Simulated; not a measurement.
Values are calculated unless marked as measured or tabulated.
Sb39+, configuration [Ne] 3s2. Code: a radial shooting solver on a logarithmic mesh with Libxc functionals. Model: Dirac Kohn-Sham, BP86, spin-unpolarised, spherical densities, finite nucleus; Fermi nuclear charge, rms radius 4.6802 fm.

Unscreened Slater integrals over Kohn-Sham orbitals (eV). Large and small components are both included. Empty in this configuration: 3p1/2.

\begin{tabular}{lr}
integral & value \\ \hline
F0(3s1/2,3s1/2) & 84.148 \\
F0(3s1/2,2p3/2) & 110.04 \\
G1(3s1/2,2p3/2) & 11.436 \\
F0(3s1/2,2p1/2) & 110.96 \\
G1(3s1/2,2p1/2) & 11.587 \\
F0(3s1/2,2s1/2) & 107.92 \\
G0(3s1/2,2s1/2) & 9.5543 \\
F0(3s1/2,3p1/2) & 86.253 \\
G1(3s1/2,3p1/2) & 54.516 \\
F0(2p3/2,2p3/2) & 232.64 \\
F2(2p3/2,2p3/2) & 111.02 \\
F0(2p3/2,2p1/2) & 238.48 \\
G2(2p3/2,2p1/2) & 110.10 \\
F0(2p3/2,2s1/2) & 215.64 \\
G1(2p3/2,2s1/2) & 121.82 \\
F0(2p3/2,3p1/2) & 116.79 \\
G2(2p3/2,3p1/2) & 12.961 \\
F0(2p1/2,2p1/2) & 244.91 \\
F0(2p1/2,2s1/2) & 220.10 \\
G1(2p1/2,2s1/2) & 119.90 \\
F0(2p1/2,3p1/2) & 117.98 \\
G0(2p1/2,3p1/2) & 12.623 \\
F0(2s1/2,2s1/2) & 204.85 \\
F0(2s1/2,3p1/2) & 113.56 \\
G1(2s1/2,3p1/2) & 9.7313 \\
F0(3p1/2,3p1/2) & 88.881 \\
\end{tabular}

Time and hardware: the calculation behind this took 0.05 s of wall time on one thread (processor not recorded).
